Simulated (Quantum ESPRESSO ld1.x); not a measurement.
The run below uses ld1.x (Quantum ESPRESSO 7.5).

```
 &input
    zed=96.0,
    iswitch=1,
    rel=1,
    lsd=1,
    dft='SLA-VWN',
    config='[Rn] 5f5 5f2 7s2',
    verbosity='high',
    prefix='ld1',
    max_out_wfc=37,
    file_charge='ld1.rho',
 /
```

Command: `OMP_NUM_THREADS=1 ld1.x < ld1.in > ld1.out`

It prints:

```
     Program LD1 v.7.5 starts

     --------------------------- All-electron run ----------------------------

     scalar relativistic calculation

     atomic number is 96.00
     dft =SLA-VWN   lsd =1 sic =0 latt =0  beta=0.20 tr2=1.0E-14
     Exchange-correlation= SLA-VWN
                           (   1   2   0   0   0   0   0)
     mesh =2147 r(mesh) =  99.84828 a.u. xmin = -8.00 dx = 0.00800
     1 Ry =  13.60569312 eV, c = 137.03599908

     n l     nl                  e(Ry)          e(Ha)          e(eV)
     1 0     1S 1( 1.00)   -9473.903581595   -4736.951790798-128899.0248080
     2 0     2S 1( 1.00)   -1801.538532806    -900.769266403 -24511.1804266
     2 1     2P 1( 3.00)   -1472.025898500    -736.012949250 -20027.9326441
     3 0     3S 1( 1.00)    -461.680318598    -230.840159299  -6281.4807358
     3 1     3P 1( 3.00)    -371.237322636    -185.618661318  -5050.9410876
     4 0     4S 1( 1.00)    -121.129539639     -60.564769819  -1648.0513445
     4 1     4P 1( 3.00)     -91.662092723     -45.831046361  -1247.1263046
     3 2     3D 1( 5.00)    -298.254959573    -149.127479786  -4057.9654524
     5 0     5S 1( 1.00)     -28.132419620     -14.066209810   -382.7610682
     5 1     5P 1( 3.00)     -18.806069550      -9.403034775   -255.8696111
     4 2     4D 1( 5.00)     -63.933867317     -31.966933658   -869.8645789
     6 0     6S 1( 1.00)      -4.769226435      -2.384613217    -64.8886313
     5 2     5D 1( 5.00)      -9.526549828      -4.763274914   -129.6153135
     4 3     4F 1( 7.00)     -35.173068284     -17.586534142   -478.5539733
     6 1     6P 1( 3.00)      -2.528959307      -1.264479653    -34.4082443
     5 3     5F 1( 5.00)      -1.138333623      -0.569166812    -15.4878179
     5 3     5F 2( 2.00)      -1.020347230      -0.510173615    -13.8825313
     7 0     7S 1( 1.00)      -0.798827939      -0.399413970    -10.8686078
     1 0     1S 2( 1.00)   -9473.903628566   -4736.951814283-128899.0254471
     2 0     2S 2( 1.00)   -1801.537015562    -900.768507781 -24511.1597835
     2 1     2P 2( 3.00)   -1472.024473032    -736.012236516 -20027.9132496
     3 0     3S 2( 1.00)    -461.654690762    -230.827345381  -6281.1320513
     3 1     3P 2( 3.00)    -371.210639044    -185.605319522  -5050.5780388
     4 0     4S 2( 1.00)    -121.110454704     -60.555227352  -1647.7916807
     4 1     4P 2( 3.00)     -91.644406029     -45.822203015  -1246.8856649
     3 2     3D 2( 5.00)    -298.233316420    -149.116658210  -4057.6709823
     5 0     5S 2( 1.00)     -28.048476932     -14.024238466   -381.6189697
     5 1     5P 2( 3.00)     -18.701259148      -9.350629574   -254.4435930
     4 2     4D 2( 5.00)     -63.914414082     -31.957207041   -869.5999041
     6 0     6S 2( 1.00)      -4.656701551      -2.328350776    -63.3576523
     5 2     5D 2( 5.00)      -9.404436405      -4.702218203   -127.9538757
     4 3     4F 2( 7.00)     -35.145917437     -17.572958719   -478.1845672
     6 1     6P 2( 3.00)      -2.446190277      -1.223095138    -33.2821142
     7 0     7S 2( 1.00)      -0.783955866      -0.391977933    -10.6662629

     final scf error:  6.2E-15 reached in  27 iterations

     Etot =  -62420.522528 Ry,  -31210.261264 Ha, -849274.474095 eV
     Total magnetization:    3.00 Bohr mag.

     Ekin =   74968.077846 Ry,   37484.038923 Ha, 1019992.661193 eV
     Encl = -159407.554738 Ry,  -79703.777369 Ha,-2168850.271257 eV
     Eh   =   23008.442218 Ry,   11504.221109 Ha,  313045.804062 eV
     Exc  =    -989.487854 Ry,    -494.743927 Ha,  -13462.668092 eV

     normalization and overlap integrals

     s(1S/1S) =  1.000000  <r> =   0.0128  <r2> =    0.0002  r(max) =   0.0075
     s(1S/2S) = -0.060418
     s(1S/3S) = -0.026311
     s(1S/4S) = -0.013455
     s(1S/5S) = -0.006907
     s(1S/6S) = -0.003122
     s(1S/7S) = -0.001108
     s(2S/2S) =  1.000000  <r> =   0.0537  <r2> =    0.0034  r(max) =   0.0450
     s(2S/3S) = -0.017488
     s(2S/4S) = -0.008495
     s(2S/5S) = -0.004307
     s(2S/6S) = -0.001941
     s(2S/7S) = -0.000689
     s(2P/2P) =  1.000000  <r> =   0.0507  <r2> =    0.0032  r(max) =   0.0390
     s(2P/3P) = -0.012977
     s(2P/4P) = -0.006021
     s(2P/5P) = -0.002929
     s(2P/6P) = -0.001170
     s(3S/3S) =  1.000000  <r> =   0.1386  <r2> =    0.0220  r(max) =   0.1284
     s(3S/4S) = -0.006343
     s(3S/5S) = -0.003084
     s(3S/6S) = -0.001377
     s(3S/7S) = -0.000488
     s(3P/3P) =  1.000000  <r> =   0.1439  <r2> =    0.0241  r(max) =   0.1326
     s(3P/4P) = -0.005151
     s(3P/5P) = -0.002403
     s(3P/6P) = -0.000952
     s(4S/4S) =  1.000000  <r> =   0.2988  <r2> =    0.1007  r(max) =   0.2858
     s(4S/5S) = -0.002280
     s(4S/6S) = -0.000990
     s(4S/7S) = -0.000349
     s(4P/4P) =  1.000000  <r> =   0.3240  <r2> =    0.1191  r(max) =   0.3072
     s(4P/5P) = -0.001821
     s(4P/6P) = -0.000703
     s(3D/3D) =  1.000000  <r> =   0.1312  <r2> =    0.0201  r(max) =   0.1086
     s(3D/4D) = -0.003787
     s(3D/5D) = -0.001574
     s(5S/5S) =  1.000000  <r> =   0.6127  <r2> =    0.4195  r(max) =   0.5825
     s(5S/6S) = -0.000672
     s(5S/7S) = -0.000234
     s(5P/5P) =  1.000000  <r> =   0.6925  <r2> =    0.5382  r(max) =   0.6516
     s(5P/6P) = -0.000469
     s(4D/4D) =  1.000000  <r> =   0.3353  <r2> =    0.1292  r(max) =   0.3096
     s(4D/5D) = -0.001338
     s(6S/6S) =  1.000000  <r> =   1.3383  <r2> =    2.0000  r(max) =   1.2259
     s(6S/7S) = -0.000131
     s(5D/5D) =  1.000000  <r> =   0.8050  <r2> =    0.7357  r(max) =   0.7347
     s(4F/4F) =  1.000000  <r> =   0.3276  <r2> =    0.1251  r(max) =   0.2660
     s(4F/5F) = -0.000692
     s(6P/6P) =  1.000000  <r> =   1.6649  <r2> =    3.1192  r(max) =   1.4735
     s(5F/5F) =  1.000000  <r> =   1.2111  <r2> =    1.7920  r(max) =   0.9191
     s(5F/5F) =  1.000000  <r> =   1.2301  <r2> =    1.8647  r(max) =   0.9191
     s(5F/4F) = -0.000686
     s(7S/7S) =  1.000000  <r> =   3.4269  <r2> =   13.1309  r(max) =   3.0272
     s(1S/1S) =  1.000000  <r> =   0.0128  <r2> =    0.0002  r(max) =   0.0075
     s(1S/2S) = -0.060418
     s(1S/3S) = -0.026312
     s(1S/4S) = -0.013454
     s(1S/5S) = -0.006917
     s(1S/6S) = -0.003103
     s(1S/7S) = -0.001090
     s(2S/2S) =  1.000000  <r> =   0.0537  <r2> =    0.0034  r(max) =   0.0450
     s(2S/3S) = -0.017489
     s(2S/4S) = -0.008494
     s(2S/5S) = -0.004313
     s(2S/6S) = -0.001929
     s(2S/7S) = -0.000677
     s(2P/2P) =  1.000000  <r> =   0.0507  <r2> =    0.0032  r(max) =   0.0390
     s(2P/3P) = -0.012978
     s(2P/4P) = -0.006021
     s(2P/5P) = -0.002934
     s(2P/6P) = -0.001154
     s(3S/3S) =  1.000000  <r> =   0.1386  <r2> =    0.0220  r(max) =   0.1284
     s(3S/4S) = -0.006342
     s(3S/5S) = -0.003089
     s(3S/6S) = -0.001369
     s(3S/7S) = -0.000480
     s(3P/3P) =  1.000000  <r> =   0.1439  <r2> =    0.0241  r(max) =   0.1326
     s(3P/4P) = -0.005151
     s(3P/5P) = -0.002408
     s(3P/6P) = -0.000939
     s(4S/4S) =  1.000000  <r> =   0.2988  <r2> =    0.1007  r(max) =   0.2858
     s(4S/5S) = -0.002283
     s(4S/6S) = -0.000984
     s(4S/7S) = -0.000343
     s(4P/4P) =  1.000000  <r> =   0.3240  <r2> =    0.1191  r(max) =   0.3072
     s(4P/5P) = -0.001824
     s(4P/6P) = -0.000694
     s(3D/3D) =  1.000000  <r> =   0.1312  <r2> =    0.0201  r(max) =   0.1086
     s(3D/4D) = -0.003787
     s(3D/5D) = -0.001577
     s(5S/5S) =  1.000000  <r> =   0.6121  <r2> =    0.4187  r(max) =   0.5825
     s(5S/6S) = -0.000669
     s(5S/7S) = -0.000230
     s(5P/5P) =  1.000000  <r> =   0.6917  <r2> =    0.5370  r(max) =   0.6516
     s(5P/6P) = -0.000464
     s(4D/4D) =  1.000000  <r> =   0.3353  <r2> =    0.1292  r(max) =   0.3096
     s(4D/5D) = -0.001340
     s(6S/6S) =  1.000000  <r> =   1.3439  <r2> =    2.0179  r(max) =   1.2259
     s(6S/7S) = -0.000128
     s(5D/5D) =  1.000000  <r> =   0.8041  <r2> =    0.7343  r(max) =   0.7288
     s(4F/4F) =  1.000000  <r> =   0.3275  <r2> =    0.1250  r(max) =   0.2660
     s(6P/6P) =  1.000000  <r> =   1.6799  <r2> =    3.1779  r(max) =   1.4854
     s(7S/7S) =  1.000000  <r> =   3.4669  <r2> =   13.4378  r(max) =   3.0761

     ------------------------ End of All-electron run ------------------------
```

Run on one thread of a shared host, so times are rough (Intel(R) Xeon(R) Processor @ 2.60GHz): 1.1 s of CPU time, 1.1 s wall, 27 iterations on 2147 mesh points.
